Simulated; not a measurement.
**Nudged elastic band run: CH3BFS, charge +1**

Input file:

```yaml
crystal:
  periodic: [false, false, false]
  atoms:
    - { symbol: C, position_ang: [-0.556459, 1.229737, -0.268227] }
    - { symbol: S, position_ang: [0.975306, 0.662023, -0.119938] }
    - { symbol: B, position_ang: [0.6643, -1.244069, 0.273369] }
    - { symbol: F, position_ang: [-0.5783, -1.605798, 0.325065] }
    - { symbol: H, position_ang: [-0.697092, 2.304442, -0.496625] }
    - { symbol: H, position_ang: [-1.448479, 0.583265, -0.149344] }
    - { symbol: H, position_ang: [1.640725, -1.929599, 0.4357] }
total_charge: 1
basis:
  gaussian: { orbitals: def2-SVP }
hamiltonian:
  xc: pbe
  dispersion: d4
neb:
  order_check: false
  images: 7
  f_tol: 0.05
  max_iterations: 60
  final_atoms:
    - { symbol: C, position_ang: [-0.55653734, 1.23088897, -0.26873789] }
    - { symbol: S, position_ang: [0.97397277, 0.65880969, -0.12741526] }
    - { symbol: B, position_ang: [0.66363363, -1.24628654, 0.27317959] }
    - { symbol: F, position_ang: [-0.5786452, -1.60946676, 0.32328951] }
    - { symbol: H, position_ang: [-1.44998895, 0.58713784, -0.14452477] }
    - { symbol: H, position_ang: [-0.69433869, 2.30593276, -0.49720214] }
    - { symbol: H, position_ang: [1.64190477, -1.92701495, 0.44141095] }
  initial_path:
    images:
      - { positions_ang: [[-0.556459, 1.229737, -0.268227], [0.975306, 0.662023, -0.119938], [0.6643, -1.244069, 0.273369], [-0.5783, -1.605798, 0.325065], [-0.697092, 2.304442, -0.496625], [-1.448479, 0.583265, -0.149344], [1.640725, -1.929599, 0.4357]] }
      - { positions_ang: [[-0.56386627, 1.22794157, -0.23200315], [0.95126173, 0.67179323, -0.00415299], [0.67562103, -1.2354866, 0.24996104], [-0.54156187, -1.60766875, 0.18793193], [-0.71138639, 2.08831979, -0.66548797], [-1.44139551, 0.77983704, 0.02657117], [1.63132828, -1.92473526, 0.43717996]] }
      - { positions_ang: [[-0.57127354, 1.22614614, -0.19577929], [0.92721747, 0.68156346, 0.11163201], [0.68694206, -1.22690421, 0.22655309], [-0.50482374, -1.60953951, 0.05079887], [-0.72568079, 1.87219757, -0.83435094], [-1.43431201, 0.97640907, 0.20248634], [1.62193156, -1.91987152, 0.43865992]] }
      - { positions_ang: [[-0.57868082, 1.2243507, -0.15955544], [0.9031732, 0.69133369, 0.22741702], [0.69826309, -1.21832181, 0.20314513], [-0.46808561, -1.61141026, -0.0863342], [-0.73997518, 1.65607536, -1.00321391], [-1.42722852, 1.17298111, 0.37840151], [1.61253484, -1.91500778, 0.44013989]] }
      - { positions_ang: [[-0.58608809, 1.22255527, -0.12333159], [0.87912893, 0.70110392, 0.34320202], [0.70958412, -1.20973942, 0.17973718], [-0.43134748, -1.61328102, -0.22346727], [-0.75426957, 1.43995314, -1.17207687], [-1.42014503, 1.36955315, 0.55431668], [1.60313812, -1.91014404, 0.44161985]] }
      - { positions_ang: [[-0.5787004, 1.22463869, -0.15968316], [0.90283989, 0.69053036, 0.2255477], [0.6980965, -1.2188762, 0.20309778], [-0.46817191, -1.61232745, -0.08677807], [-0.92819941, 1.22674932, -0.91518885], [-1.23869344, 1.60364805, 0.29143697], [1.61282978, -1.91436177, 0.44156762]] }
      - { positions_ang: [[-0.57131271, 1.22672212, -0.19603474], [0.92655085, 0.6799568, 0.10789338], [0.68660888, -1.22801298, 0.22645838], [-0.50499634, -1.61137389, 0.04991112], [-1.10212926, 1.01354549, -0.65830082], [-1.05724186, 1.83774295, 0.02855727], [1.62252144, -1.9185795, 0.4415154]] }
      - { positions_ang: [[-0.56392502, 1.22880554, -0.23238632], [0.95026181, 0.66938324, -0.00976094], [0.67512125, -1.23714976, 0.24981899], [-0.54182077, -1.61042033, 0.18660031], [-1.2760591, 0.80034166, -0.40141279], [-0.87579027, 2.07183786, -0.23432243], [1.63221311, -1.92279722, 0.44146318]] }
      - { positions_ang: [[-0.55653734, 1.23088897, -0.26873789], [0.97397277, 0.65880969, -0.12741526], [0.66363363, -1.24628654, 0.27317959], [-0.5786452, -1.60946676, 0.32328951], [-1.44998895, 0.58713784, -0.14452477], [-0.69433869, 2.30593276, -0.49720214], [1.64190477, -1.92701495, 0.44141095]] }
```

Launched with:

```bash
$ dft run input.yaml --threads 1 --pin off --max-ram 2048MiB --backend cpu --events-out ev --progress --plain --runs-dir out
```

Output, in part (warnings, iteration lines, the closing report on the highest movable image, with atoms numbered from 0):

```
NEB end point (image 0): max|allowed force component| = 1.369e-2 eV/Å (the criterion of neb.relax_end_points is 1.000e-2)
NEB end point (image 8): max|allowed force component| = 1.351e-2 eV/Å (the criterion of neb.relax_end_points is 1.000e-2)
NEB iter   1: max|band force component| = 3.846e1 eV/Å  barrier→ = 9.2250 eV  barrier← = 9.2250 eV  Δτ_max = 0.1997 Å  (271 SCF iters)
NEB iter   2: max|band force component| = 7.942e0 eV/Å  barrier→ = 2.4271 eV  barrier← = 2.4271 eV  Δτ_max = 0.1948 Å  (232 SCF iters)
NEB iter   3: max|band force component| = 4.767e0 eV/Å  barrier→ = 1.6133 eV  barrier← = 1.6133 eV  Δτ_max = 0.1955 Å  (232 SCF iters)
NEB iter   4: max|band force component| = 1.781e0 eV/Å  barrier→ = 1.3035 eV  barrier← = 1.3035 eV  Δτ_max = 0.2000 Å  (230 SCF iters)
NEB iter   5: max|band force component| = 1.382e0 eV/Å  barrier→ = 1.0486 eV  barrier← = 1.0486 eV  Δτ_max = 0.1831 Å  (217 SCF iters)
NEB iter   6: max|band force component| = 1.066e0 eV/Å  barrier→ = 1.2011 eV  barrier← = 1.2011 eV  Δτ_max = 0.0759 Å  (215 SCF iters)
NEB iter   7: max|band force component| = 7.319e-1 eV/Å  barrier→ = 1.1768 eV  barrier← = 1.1768 eV  Δτ_max = 0.0730 Å  (204 SCF iters)
NEB iter   8: max|band force component| = 7.439e-1 eV/Å  barrier→ = 1.1699 eV  barrier← = 1.1699 eV  Δτ_max = 0.0366 Å  (196 SCF iters)
NEB iter   9: max|band force component| = 4.882e-1 eV/Å  barrier→ = 1.1642 eV  barrier← = 1.1642 eV  CI = image 4  Δτ_max = 0.0368 Å  (204 SCF iters)
NEB iter  10: max|band force component| = 2.247e-1 eV/Å  barrier→ = 1.1635 eV  barrier← = 1.1635 eV  CI = image 4  Δτ_max = 0.0347 Å  (200 SCF iters)
NEB iter  11: max|band force component| = 2.675e-1 eV/Å  barrier→ = 1.1624 eV  barrier← = 1.1624 eV  CI = image 4  Δτ_max = 0.0173 Å  (201 SCF iters)
NEB iter  12: max|band force component| = 1.180e-1 eV/Å  barrier→ = 1.1617 eV  barrier← = 1.1618 eV  CI = image 4  Δτ_max = 0.0212 Å  (204 SCF iters)
NEB iter  13: max|band force component| = 1.430e-1 eV/Å  barrier→ = 1.1614 eV  barrier← = 1.1614 eV  CI = image 4  Δτ_max = 0.0106 Å  (207 SCF iters)
NEB iter  14: max|band force component| = 8.316e-2 eV/Å  barrier→ = 1.1613 eV  barrier← = 1.1613 eV  CI = image 4  Δτ_max = 0.0106 Å  (199 SCF iters)
NEB iter  15: max|band force component| = 4.661e-2 eV/Å  barrier→ = 1.1613 eV  barrier← = 1.1613 eV  CI = image 4  Δτ_max = 0.0000 Å  (409 SCF iters)
Total energy: -15289.37427542 eV, -561.8741411114 hartree
Atom 0 at    -0.648001     1.319551    -0.155056 Å, force     0.005990     0.023694     0.001452 eV/Å
Atom 1 at     0.763718     0.544311     0.282810 Å, force     0.002889    -0.007785    -0.002078 eV/Å
Atom 2 at     0.699099    -1.383428     0.168764 Å, force     0.003345     0.007306     0.014794 eV/Å
Atom 3 at    -0.384597    -1.944415    -0.229422 Å, force    -0.011835    -0.005177    -0.005768 eV/Å
Atom 4 at    -0.795530     1.684159    -1.193662 Å, force    -0.002872    -0.001477    -0.006909 eV/Å
Atom 5 at    -1.405797     1.592795     0.609568 Å, force    -0.007785    -0.010818     0.001803 eV/Å
Atom 6 at     1.771110    -1.812973     0.516999 Å, force     0.010267    -0.005743    -0.003295 eV/Å
Dipole moment:    -0.198763     0.468406    -0.042238 e Å
```

The run converged. A vibrational analysis at the climbing image gives one clearly imaginary mode, 770i cm⁻¹: a first-order saddle point. Limits of this set-up: the dipole of an ion depends on the origin.

Final band (atoms are numbered from 1 in the order of the input):

```
image  path coordinate (Å)  energy (eV)  dihedral H5–C1–S2–B3 (°)
    0                 0.00         0.00                      -180
    1                 0.54         0.04                      -176
    2                 1.08         0.27                      -156
    3                 1.62         0.74                      -128
    4                 2.16         1.16                       -94
    5                 2.70         0.74                       -58
    6                 3.24         0.26                       -27
    7                 3.78         0.04                        -5
    8                 4.32         0.00                         0
```

Run time: 2.5 min on 1 CPU thread of a shared host.
